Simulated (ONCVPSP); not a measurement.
neptunium ONCV: all-electron and pseudo phase curves

- Element: Np
- Generator: ONCVPSP 4.0.1
- Type: optimised norm-conserving Vanderbilt (ONCV)
- Functional: PBE
- Relativity: scalar-relativistic
- Frozen core: [Xe] 4f14 5d10
- Valence charge: 15
- Reference configuration: 5f4 6s2 6p6 (charge +3)
- Partial waves: 6s: rc 1.70 bohr, ncon 4, nbas 7, qcut 3.7 1/bohr, 3 projectors, debl 2 Ha; 6p: rc 1.85 bohr, ncon 3, nbas 5, qcut 5.1 1/bohr, 1 projector; d scattering state at 0.02 Ha: rc 1.40 bohr, ncon 3, nbas 6, qcut 5.9 1/bohr, 2 projectors, debl 1.2 Ha; 5f: rc 1.75 bohr, ncon 4, nbas 9, qcut 8.5 1/bohr, 3 projectors, debl 0.4 Ha
- Local potential: polynomial inside 1.40 bohr (lpopt 5, dvloc0 6 Ha)
- Core correction: Teter function, fcfact 2.5, rcfact 1.5

In the s channel the program set the typed energies aside and used -2.681, 0.250, 2.250 Ha. In the f channel the program set the typed energies aside and used -0.995, 0.250, 0.650 Ha.

The phase is arctan(r·R′/R) of the radial function R(r), unwrapped; energies in Ha, scanned from -4 to 5 Ha. A pole is an energy at which the radial function vanishes at the test radius. The pseudo phase is shifted by a multiple of π to meet the all-electron one at the reference energy, and phase errors are pseudo minus all-electron; the curves can meet again beyond the range given. Levels narrower than the energy grid can be missing from the lists of poles.

Q: For each channel, where are the poles, and over which energies does the pseudopotential scatter like the atom?

A:

| channel | radius (bohr) | reference energy (Ha) | poles, all-electron | poles, pseudo | unbroken range about the reference energy with phases within 0.05 rad | phase error 1 Ha above the reference energy (rad) |
| --- | --- | --- | --- | --- | --- | --- |
| s | 1.73 | -2.68 | -1.12 | -1.12 | the whole range | -0.000 |
| p | 1.88 | -1.71 | 0.06 | -0.21, 2.38 | below 0.0 | -0.013 |
| d | 1.42 | 0.02 | none | -3.62 | above -3.3 | -0.004 |
| f | 1.77 | -0.99 | -0.34 | -0.34 | the whole range | +0.000 |

Note: ghosts flagged at negative energy: d at -109.0 eV; GHOST(+) flagged for s at 232.4 eV. A true bound ghost makes a file unfit for plane-wave use.

Phases in the d channel:

```csv
E (Ha),all-electron,pseudo
-3.98,1.542,1.760
-3.74,1.497,1.619
-3.50,1.460,1.534
-3.26,1.427,1.476
-3.02,1.398,1.430
-2.78,1.370,1.392
-2.54,1.342,1.358
-2.30,1.315,1.325
-2.06,1.286,1.293
-1.82,1.256,1.260
-1.58,1.222,1.225
-1.34,1.185,1.187
-1.10,1.142,1.143
-0.86,1.093,1.093
-0.62,1.034,1.033
-0.38,0.962,0.961
-0.14,0.873,0.872
0.10,0.761,0.759
0.34,0.618,0.615
0.58,0.437,0.434
0.82,0.217,0.213
1.06,-0.032,-0.035
1.30,-0.282,-0.286
1.54,-0.507,-0.510
1.78,-0.693,-0.695
2.02,-0.840,-0.842
2.26,-0.955,-0.956
2.50,-1.046,-1.046
2.74,-1.118,-1.117
2.98,-1.176,-1.175
3.22,-1.224,-1.222
3.46,-1.265,-1.262
3.70,-1.299,-1.295
3.94,-1.328,-1.324
4.18,-1.354,-1.349
4.42,-1.376,-1.371
4.66,-1.396,-1.390
4.90,-1.414,-1.407
```

The phases are scanned on a grid, which can step over a narrow ghost, so a range of agreement may be shorter than given.

Cost: the ONCVPSP run behind this took 5.3 s (wall time) on one thread (processor not recorded).
